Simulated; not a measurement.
Os III, configuration [Xe] 4f14 5d6 (the NIST ground configuration). All-electron calculation, non-relativistic Kohn-Sham, LDA (Slater exchange, Perdew-Zunger correlation), spin-polarised, spherical densities, point nucleus; open shells are filled with parallel spins first (spin-orbit coupling, left out, can overturn this in heavy ions); relativity is left out, which matters for an element this heavy. Program: a radial shooting solver on a logarithmic mesh with Libxc functionals.

Local quantities along the radius. ELF = 1/(1 + alpha^2) is the electron localisation function; alpha = (tau - tau_W)/tau_unif compares the Pauli kinetic energy density with that of the uniform gas (summed over spins).

r (bohr)	ELF	alpha
0.000663	1.000	0.02198
0.0007657	1.000	0.02245
0.0008843	0.999	0.02300
0.001021	0.999	0.02365
0.001179	0.999	0.02442
0.001362	0.999	0.02535
0.001573	0.999	0.02647
0.001817	0.999	0.02782
0.002098	0.999	0.02947
0.002423	0.999	0.03150
0.002798	0.999	0.03403
0.003232	0.999	0.03720
0.003732	0.998	0.04124
0.00431	0.998	0.04645
0.004978	0.997	0.05331
0.005749	0.996	0.06248
0.006639	0.994	0.07504
0.007668	0.991	0.09264
0.008855	0.986	0.1179
0.01023	0.976	0.1553
0.01181	0.957	0.2118
0.01364	0.918	0.2990
0.01575	0.842	0.4338
0.01819	0.712	0.6365
0.02101	0.545	0.9136
0.02426	0.403	1.217
0.02802	0.333	1.414
0.03236	0.346	1.375
0.03738	0.434	1.142
0.04317	0.563	0.8803
0.04985	0.671	0.7000
0.05757	0.718	0.6271
0.06596	0.696	0.6603
0.07617	0.600	0.8172
0.08797	0.459	1.085
0.1016	0.373	1.297
0.1173	0.405	1.213
0.1355	0.535	0.9317
0.1565	0.663	0.7132
0.1807	0.701	0.6533
0.2087	0.611	0.7981
0.2411	0.402	1.219
0.2784	0.282	1.594
0.3215	0.375	1.291
0.3713	0.586	0.8404
0.4288	0.709	0.6407
0.4952	0.714	0.6336
0.5719	0.614	0.7934
0.6605	0.429	1.154
0.7628	0.296	1.541
0.881	0.329	1.429
1.017	0.503	0.9936
1.175	0.653	0.7288
1.357	0.686	0.6771
1.567	0.625	0.7744
1.81	0.500	1.000
2.09	0.348	1.370
2.414	0.211	1.935
2.788	0.110	2.842
3.22	0.048	4.476
3.718	0.016	7.843
4.294	0.004	15.80
4.959	0.001	37.52
5.727	0.000	107.6

On this mesh the ELF has minima near r = 0.028, 0.10, 0.28, 0.76 bohr, which separate the shells, and maxima near 0.058 (0.72), 0.18 (0.70), 0.50 (0.71), 1.4 (0.69).

Self-consistent cycle (total energy in hartree, residual of the potential): 1: -16270.76624, 1e+01; 2: -16282.61189, 5e+00; 3: -16285.42891, 1e+00; 4: -16285.42770, 7e-01; 5: -16285.48018, 3e-01; 6: -16285.49084, 3e-02; 7: -16285.49071, 4e-02; 8: -16285.49100, 3e-03; 9: -16285.49100, 3e-04; 10: -16285.49100, 1e-04; 11: -16285.49100, 9e-06; 12: -16285.49100, 6e-07; 13: -16285.49100, 5e-08; 14: -16285.49100, 4e-08; 15: -16285.49100, 4e-09.

Cost: the run behind this took 0.3 s on one thread (processor not recorded).
